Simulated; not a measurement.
Values are calculated unless marked as measured or tabulated.
Removal energies from the hassium ion Hs2+, [Rn] 5f14 6d5 7s1, by Delta-SCF beside the eigenvalue of the level emptied. Level of theory: scalar-relativistic Kohn-Sham, r2SCAN, spin-polarised, spherical densities, finite nucleus; meta-GGA in the generalised Kohn-Sham scheme; Fermi nuclear charge, rms radius of each element as measured or else 0.836 A^(1/3) + 0.57 fm (a radial shooting solver on a logarithmic mesh with Libxc functionals). Open shells are filled with parallel spins first.

removed from    final configuration  Delta-SCF (eV)  -eigenvalue (eV)
7s                    [Rn] 5f14 6d5          29.509            25.527
6d                [Rn] 5f14 6d4 7s1          30.295            24.887
5f                [Rn] 5f13 6d5 7s1          71.590            62.425
6p            [Hg] 5f14 6p5 6d5 7s1          71.793            65.506

Time and hardware: 5 timed runs behind this took 0.4 to 0.44 s of wall time each (median 0.41 s), on one thread (processor not recorded).
